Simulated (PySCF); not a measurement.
A series of related molecules.

All values: wB97X-D/def2-SVPD (PySCF) at GFN2-xTB geometries, gas phase, one conformer each. Core orbitals are frozen in the response; Δα² is half the sum of the squared differences of the principal polarisabilities.

**Question.** Rank by polarisability anisotropy Δα, highest first.
A. `[CH3:1][SiH2:2][NH:3][C:4](=[O:5])[SiH2:6][NH2:7]` with C1–Si2–N3–C4 68°, Si2–N3–C4–O5 -1°, N3–C4–Si6–N7 -165°, C4–Si6–N7–H -20° and -167°
B. `[CH3:1][C@@H:2]1[NH:3][C:4](=[O:5])[Si@H:6]1[NH2:7]` with C4–Si6–N7–H 35° and -104°
C. `[NH2:1][SiH2:2][C:3](=[O:4])[NH:5][CH2:6][SiH3:7]` with H–N1–Si2–C3 168° and 20°, N1–Si2–C3–O4 -20°, Si2–C3–N5–C6 179°, C3–N5–C6–Si7 1°
D. `[CH2:1]=[CH:2][NH:3][C:4](=[O:5])[SiH2:6][NH2:7]` with C1–C2–N3–C4 180°, C2–N3–C4–O5 0°, N3–C4–Si6–N7 -27°, C4–Si6–N7–H -57° and 169°

**Answer.** D (7.25 Å³), C (4.95 Å³), A (4.03 Å³), B (3.01 Å³).

**Question.** Rank by HOMO energy, lowest first.
A. `N([SiH2]C)C(=O)[SiH2]N`
B. `N[SiH2]C(=O)NC[SiH3]`
C. `N[Si@H]1[C@@H](NC1=O)C`
D. `C=CNC(=O)[SiH2]N`
E. `CCNC(=O)[SiH2]N`

**Answer.** A (-9.16 eV), B (-9.00 eV), E (-8.70 eV), D (-8.55 eV), C (-8.32 eV).

**Question.** Rank by dipole moment, lowest first.
A. `[CH3:1][SiH2:2][NH:3][C:4](=[O:5])[SiH2:6][NH2:7]` with C1–Si2–N3–C4 68°, Si2–N3–C4–O5 -1°, N3–C4–Si6–N7 -165°, C4–Si6–N7–H -20° and -167°
B. `[CH3:1][C@@H:2]1[NH:3][C:4](=[O:5])[Si@H:6]1[NH2:7]` with C4–Si6–N7–H 35° and -104°
C. `[CH2:1]=[CH:2][NH:3][C:4](=[O:5])[SiH2:6][NH2:7]` with C1–C2–N3–C4 180°, C2–N3–C4–O5 0°, N3–C4–Si6–N7 -27°, C4–Si6–N7–H -57° and 169°

**Answer.** A (2.21 D), B (3.84 D), C (4.16 D).

All values together:

| SMILES | change | formula | μ (D) | HOMO (eV) | LUMO (eV) | α (Å³) | Δα (Å³) | electrons | α per electron (Å³) |
| --- | --- | --- | --- | --- | --- | --- | --- | --- | --- |
| CCNC(=O)[SiH2]N | parent | C3H10N2OSi | 4.24 | -8.70 | 1.46 | 12.32 | 3.94 | 64 | 0.192 |
| C[SiH2]NC(=O)[SiH2]N | C replaced by Si | C2H10N2OSi2 | 2.21 | -9.16 | 1.35 | 14.08 | 4.03 | 72 | 0.196 |
| N[SiH2]C(=O)NC[SiH3] | C replaced by Si | C2H10N2OSi2 | 4.18 | -9.00 | 1.27 | 14.34 | 4.95 | 72 | 0.199 |
| C[C@@H]1NC(=O)[Si@H]1N | ring closed by a new Si-C bond | C3H8N2OSi | 3.84 | -8.32 | 1.37 | 11.65 | 3.01 | 62 | 0.188 |
| C=CNC(=O)[SiH2]N | C-C bond made double | C3H8N2OSi | 4.16 | -8.55 | 0.83 | 12.81 | 7.25 | 62 | 0.207 |

Conformers: `[CH3:1][CH2:2][NH:3][C:4](=[O:5])[SiH2:6][NH2:7]` with C1–C2–N3–C4 -118°, C2–N3–C4–O5 -2°, N3–C4–Si6–N7 -28°, C4–Si6–N7–H -57° and 169°; `[CH3:1][SiH2:2][NH:3][C:4](=[O:5])[SiH2:6][NH2:7]` with C1–Si2–N3–C4 68°, Si2–N3–C4–O5 -1°, N3–C4–Si6–N7 -165°, C4–Si6–N7–H -20° and -167°; `[NH2:1][SiH2:2][C:3](=[O:4])[NH:5][CH2:6][SiH3:7]` with H–N1–Si2–C3 168° and 20°, N1–Si2–C3–O4 -20°, Si2–C3–N5–C6 179°, C3–N5–C6–Si7 1°; `[CH3:1][C@@H:2]1[NH:3][C:4](=[O:5])[Si@H:6]1[NH2:7]` with C4–Si6–N7–H 35° and -104°; `[CH2:1]=[CH:2][NH:3][C:4](=[O:5])[SiH2:6][NH2:7]` with C1–C2–N3–C4 180°, C2–N3–C4–O5 0°, N3–C4–Si6–N7 -27°, C4–Si6–N7–H -57° and 169°.

**Question.** Give the shifts from the parent, `CCNC(=O)[SiH2]N`.

**Answer.** 
```csv
SMILES,change in μ (D),change in HOMO (eV),change in LUMO (eV),change in mean α (Å³)
C[SiH2]NC(=O)[SiH2]N,-2.03,-0.46,-0.11,+1.76
N[SiH2]C(=O)NC[SiH3],-0.06,-0.30,-0.19,+2.02
C[C@@H]1NC(=O)[Si@H]1N,-0.40,+0.38,-0.09,-0.67
C=CNC(=O)[SiH2]N,-0.08,+0.15,-0.63,+0.49
```

Cost: 5 timed runs behind this (TDDFT wB97X-D/def2-SVPD; inputs of 15 to 17 atoms) needed 94 s to 1.9 min of wall time each (median 1.8 min), on one thread of Arm Neoverse N1 or Intel Xeon at 2.5 GHz. The hosts were shared with other jobs, which can slow a run.
